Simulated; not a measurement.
Reactions of B2FH5OSi, SMILES `B[SiH2]OBF`.

Calculated with an electronic-structure code (gas phase, PBE0-D4/def2-TZVP geometries, no zero-point term in ΔE). CBS: MP2 limit from def2 TZ/QZ plus the TZ coupled-cluster correction, frozen cores. This one scheme is used for every species. For As, Ge outer-core shells are correlated without core-valence functions, which leaves a few kJ/mol of doubt a bond. Scalar relativity is left out up to krypton. Each species was taken in one conformer, which may not be the lowest.

Order these by ΔE at CCSD(T)/CBS, lowest first. (An estimate is asked.)
A. `B[SiH2]OBF` → `BOBF` + `[SiH2]`
B. `B[SiH2]OBF` + H₂ → `FBO[SiH3]` + BH₃
C. `B[SiH2]OBF` + `N[SiH3]` → `B[SiH2]N[SiH3]` + `OBF`
D. `B[SiH2]OBF` + arsine → `B[AsH2]` + `FBO[SiH3]`
E. `B[SiH2]OBF` + `C[NH][GeH3]` → `C[N]([GeH3])BF` + `B[SiH2]O`
F. `B[SiH2]OBF` + `C[CH2][AlH2]` → `FBC[CH2][AlH2]` + `B[SiH2]O`
G. `B[SiH2]OBF` + `CC(O)F` → `BOC(C)F` + `FBO[SiH3]`
H. `B[SiH2]OBF` + `FCS` → `FBSCF` + `B[SiH2]O`

G (-161.0 kJ/mol), D (-49.3 kJ/mol), B (-37.9 kJ/mol), E (+7.1 kJ/mol), C (+29.7 kJ/mol), H (+75.8 kJ/mol), F (+147.2 kJ/mol), A (+181.4 kJ/mol).

Largest T1 diagnostic: 0.014, for `[SiH2]`.

Wall-clock times of runs on species here (2 to 12 atoms): PBE0-D4/def2-TZVP relaxation (20 runs), 0.15 to 64 s each; PBE0-D4/def2-TZVP vibrational analysis (18 runs), 0.15 s to 3.9 min each. They ran on 2 to 4 threads of various AMD EPYC, Arm Neoverse and Intel Xeon processors (where recorded). Some hosts were shared with other jobs. The program was a development build.
